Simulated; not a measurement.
C$_{3}$H$_{7}$S, charge +1, singlet, geometry from GFN2-xTB of the parent state (a state made from the parent by changing its charge); the program with HF/STO-3G.

Here is a job for the program.
Input:
```yaml
crystal:
  periodic: [false, false, false]
  atoms:
    - {symbol: C, position_ang: [1.33343130, -1.05181077, 0.06783991]}
    - {symbol: C, position_ang: [0.02610474, -0.35944065, 0.20859558]}
    - {symbol: C, position_ang: [-1.23720516, -1.13468848, 0.08929924]}
    - {symbol: S, position_ang: [0.01194070, 1.34082542, -0.16796223]}
    - {symbol: H, position_ang: [1.46068380, -1.49000073, -0.92928836]}
    - {symbol: H, position_ang: [1.40513931, -1.86598336, 0.79053741]}
    - {symbol: H, position_ang: [2.15343639, -0.35722298, 0.23728319]}
    - {symbol: H, position_ang: [-2.07728088, -0.59270601, 0.52510079]}
    - {symbol: H, position_ang: [-1.48977413, -1.34989668, -0.95639772]}
    - {symbol: H, position_ang: [-1.13132823, -2.08851022, 0.60459467]}
    - {symbol: H, position_ang: [-1.24591292, 1.56675262, 0.22115735]}
basis:
  gaussian:
    orbitals: STO-3G
hamiltonian:
  xc: hf
total_charge: 1
```

What the program printed (banner, timings and long lists left out):

```
Functional definition: HF
402 factors; integrals over basis functions are off by at most 4.3e-5 eV
mean field evaluation 1: about -13856.1135 eV, gradient 1.7e1 eV
mean field evaluation 2: about -13856.2783 eV, gradient 1.7e1 eV
mean field evaluation 4: about -13857.2825 eV, gradient 2.8e0 eV
mean field evaluation 8: about -13857.3238 eV, gradient 2.1e-4 eV
mean field -13857.32306338 eV, -509.2472297484 hartree, gradient 3.4e-5 eV, S^2 0.000000; 0 other end points of the search recorded, 0 dependent functions left out
reference -13857.32306338 eV, -509.2472297484 hartree; 20, 20 occupied and 11, 11 virtual orbitals, 402 factors
Total energy: -13857.32306338 eV, -509.2472297484 hartree
```
